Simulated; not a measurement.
The structure below was handed to an optimiser as a first guess. CHF, multiplicity 3.

```xyz
3

F      1.0857    -0.1611     0.0040
C     -0.1287     0.4619     0.0106
H     -0.9570    -0.3009    -0.0146
```
Charge 0, spin multiplicity 3.

### Question
What does the optimisation end at, by PBE/def2-TZVP, unrestricted?

### Answer
After 5 energy evaluations the energy has fallen by 2.74 kcal/mol and the intended bonds are there. The end point (Cs): minimum.

Final geometry:
Bond lengths (Å): F1–C2 1.319, C2–H3 1.098; angles (°): F1–C2–H3 121.5.

At this level the state lies 10.3 kcal/mol above the end found at multiplicity 1, a spin-contaminated, broken-symmetry solution (<S²> = 0.28) rather than a pure singlet. At the triplet end point <S²> = 2.00. Bonds are judged by distance (1.2 times the sum of covalent radii, 1.32 for bridging hydrogen, 1.5 where pieces are held stiffly; atoms across a flat four-ring of two O, N, S or halogen bridges, and doubly bridged s-block atoms, are not joined).
